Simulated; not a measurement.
Results of a calculation; reference values are marked as such.
All-electron atom: Po68+ in [Ne] 3s2 3p4. Code: a radial shooting solver on a logarithmic mesh with Libxc functionals. Model: Dirac Kohn-Sham, PBE, spin-unpolarised, spherical densities, finite nucleus; open shells fill j = l - 1/2 first; Fermi nuclear charge, rms radius 5.5628 fm.

Spin-orbit splittings of the eigenvalues, e(l+1/2) - e(l-1/2), with zeta = 2 splitting/(2l+1) and mean radii in bohr:

| shell | occ. | splitting (eV) | zeta (eV) | <r> j=l-1/2 | <r> j=l+1/2 |
|---|---|---|---|---|---|
| 2p | 6 | 2506 | 1670 | 0.05237 | 0.06126 |
| 3p | 4 | 666.5 | 444.3 | 0.1467 | 0.1601 |
| 3d | 0 | 151.8 | 60.73 | 0.1366 | 0.1407 |
| 4p | 0 | 262.0 | 174.6 | 0.2864 | 0.3045 |

Run time: the calculation behind this took 0.05 s on one thread (processor not recorded).
